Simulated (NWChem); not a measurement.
System: CH5BCl2O; SMILES of its parts OC.ClBCl

Output (shortened):

```
             Northwest Computational Chemistry Package (NWChem) 7.3.0
             --------------------------------------------------------

                             Geometry "geometry" -> ""
                             -------------------------

 Output coordinates in angstroms (scale by  1.889725989 to convert to a.u.)

  No.       Tag          Charge          X              Y              Z
 ---- ---------------- ---------- -------------- -------------- --------------
    1 B                    5.0000     0.03366800    -0.17641200    -0.47990700
    2 H                    1.0000    -0.20508100     0.02640400    -1.64968300
    3 Cl                  17.0000     1.72516600     0.25532700     0.00874200
    4 Cl                  17.0000    -0.59721400    -1.78256900     0.12567600
    5 C                    6.0000    -1.04082000     2.19698000    -0.11973100
    6 O                    8.0000    -0.91402800     0.85232600     0.34999000
    7 H                    1.0000    -1.51348800     2.22075300    -1.11204300
    8 H                    1.0000    -0.01898000     2.58872200    -0.18057600
    9 H                    1.0000    -1.62042400     2.77293500     0.61255800
   10 H                    1.0000    -1.76141600     0.40074200     0.49349000

 Effective nuclear repulsion energy (a.u.)     277.2449950036

                              NWChem Property Module
                              ----------------------

  itol2e modified to match energy
  convergence criterion.

                                 NWChem DFT Module
                                 -----------------

 Summary of "ao basis" -> "ao basis" (spherical)
 ------------------------------------------------------------------------------
       Tag                 Description            Shells   Functions and Types
 ---------------- ------------------------------  ------  ---------------------
 B                          cc-pvtz                 10       30   4s3p2d1f
 H                          cc-pvtz                  6       14   3s2p1d
 Cl                         cc-pvtz                 12       34   5s4p2d1f
 C                          cc-pvtz                 10       30   4s3p2d1f
 O                          cc-pvtz                 10       30   4s3p2d1f

  itol2e modified to match energy
  convergence criterion.

            General Information
            -------------------
          SCF calculation type: DFT
          Wavefunction type:  closed shell.
          No. of atoms     :    10
          No. of electrons :    58
           Alpha electrons :    29
            Beta electrons :    29
          Charge           :     0
          Spin multiplicity:     1
          Use of symmetry is: off; symmetry adaption is: off
          Maximum number of iterations: 150
          AO basis - number of functions:   228
                     number of shells:    84
          Convergence on energy requested:  1.00D-07
          Convergence on density requested:  1.00D-05
          Convergence on gradient requested:  5.00D-04

              XC Information
              --------------
                         PBE0 Method XC Functional
                     Hartree-Fock (Exact) Exchange  0.250
          PerdewBurkeErnzerhof Exchange Functional  0.750
            Perdew 1991 LDA Correlation Functional  1.000 local
           PerdewBurkeErnz. Correlation Functional  1.000 non-local

[...]

          -----------------------
          Electric field gradient
          -----------------------

 1 a.u. = 0.324123 10**(16) esu/cm**3  ( or statvolts/cm**2 ) = 0.97174 10**(22) v/m**2

 ------------------------------------------------------------
   Atom      X         Y         Z
 ------------------------------------------------------------
    1 B    0.06362  -0.33337  -0.90689
 ------------------------------------------------------------

 Electric field gradient in molecular frame (a.u.)
         XX             YY             ZZ             XY             XZ             YZ
 ------------------------------------------------------------------------------------------
       -0.066973      -0.111641       0.178614       0.065405       0.111027      -0.106971

 Principal components (a.u.) and orientation
 of principal axis w.r.t. absolute frame                      Asymmetry parameter eta
 --------------------------------------------------------------------------------------
        0.239417      -0.217091      -0.022326                       0.813500

        0.287878      -0.583619       0.759286
       -0.229663       0.727640       0.646370
        0.929721       0.360456      -0.075435

 ------------------------------------------------------------
   Atom      X         Y         Z
 ------------------------------------------------------------
    2 H   -0.38755   0.04990  -3.11745
 ------------------------------------------------------------

 Electric field gradient in molecular frame (a.u.)
         XX             YY             ZZ             XY             XZ             YZ
 ------------------------------------------------------------------------------------------
        0.080218       0.081652      -0.161870       0.013016      -0.051109       0.043018

 Principal components (a.u.) and orientation
 of principal axis w.r.t. absolute frame                      Asymmetry parameter eta
 --------------------------------------------------------------------------------------
       -0.179875       0.094145       0.085730                       0.046787

        0.198173       0.764568      -0.613322
       -0.168681       0.642999       0.747060
        0.965544      -0.044591       0.256393

 ------------------------------------------------------------
   Atom      X         Y         Z
 ------------------------------------------------------------
    3 Cl   3.26009   0.48250   0.01652
 ------------------------------------------------------------

 Electric field gradient in molecular frame (a.u.)
         XX             YY             ZZ             XY             XZ             YZ
 ------------------------------------------------------------------------------------------
       -1.721357       0.740995       0.980362      -0.681270      -0.806682      -0.322752

 Principal components (a.u.) and orientation
 of principal axis w.r.t. absolute frame                      Asymmetry parameter eta
 --------------------------------------------------------------------------------------
       -2.135894       1.252689       0.883205                       0.172988

        0.930663      -0.167623      -0.325221
        0.250324      -0.356559       0.900113
        0.266840       0.919113       0.289876

 ------------------------------------------------------------
   Atom      X         Y         Z
 ------------------------------------------------------------
    4 Cl  -1.12857  -3.36857   0.23749
 ------------------------------------------------------------

 Electric field gradient in molecular frame (a.u.)
         XX             YY             ZZ             XY             XZ             YZ
 ------------------------------------------------------------------------------------------
        0.521845      -1.361917       0.840071      -0.898168       0.560143       0.876687

 Principal components (a.u.) and orientation
 of principal axis w.r.t. absolute frame                      Asymmetry parameter eta
 --------------------------------------------------------------------------------------
       -2.080734       1.281996       0.798739                       0.232253

        0.370747       0.496023       0.785180
        0.867557       0.116799      -0.483429
       -0.331500       0.860418      -0.387025

 ------------------------------------------------------------
   Atom      X         Y         Z
 ------------------------------------------------------------
    5 C   -1.96686   4.15169  -0.22626
 ------------------------------------------------------------

 Electric field gradient in molecular frame (a.u.)
         XX             YY             ZZ             XY             XZ             YZ
 ------------------------------------------------------------------------------------------
        0.287703      -0.458087       0.170384       0.066089      -0.015471       0.230953

 Principal components (a.u.) and orientation
 of principal axis w.r.t. absolute frame                      Asymmetry parameter eta
 --------------------------------------------------------------------------------------
       -0.539359       0.293953       0.245406                       0.090007

       -0.081491       0.989245      -0.121467
        0.947234       0.114779       0.299287
       -0.310010       0.090669       0.946400

 ------------------------------------------------------------
   Atom      X         Y         Z
 ------------------------------------------------------------
    6 O   -1.72726   1.61066   0.66139
 ------------------------------------------------------------

 Electric field gradient in molecular frame (a.u.)
         XX             YY             ZZ             XY             XZ             YZ
 ------------------------------------------------------------------------------------------
       -0.375483      -1.078444       1.453927      -0.191912       0.708272       0.590399

[...]
```

Level: PBE0/cc-pVTZ. The geometry was optimised at PBE0/def2-SVP. NWChem prints the field gradient with the sign opposite to the second derivative of the potential.

### Question
Write an input that gives this output.

### Answer
One answer among several that fit: the input that was run:
```
start job
memory heap 200 mb stack 900 mb global 1100 mb
geometry units angstroms noautosym nocenter noautoz
  B      0.033668    -0.176412    -0.479907
  H     -0.205081     0.026404    -1.649683
  Cl     1.725166     0.255327     0.008742
  Cl    -0.597214    -1.782569     0.125676
  C     -1.040820     2.196980    -0.119731
  O     -0.914028     0.852326     0.349990
  H     -1.513488     2.220753    -1.112043
  H     -0.018980     2.588722    -0.180576
  H     -1.620424     2.772935     0.612558
  H     -1.761416     0.400742     0.493490
end
basis spherical
  * library cc-pvtz
end
dft
  xc pbe0
  iterations 150
  semidirect filesize 400000000
end
property
  efieldgrad
end
task dft property
```
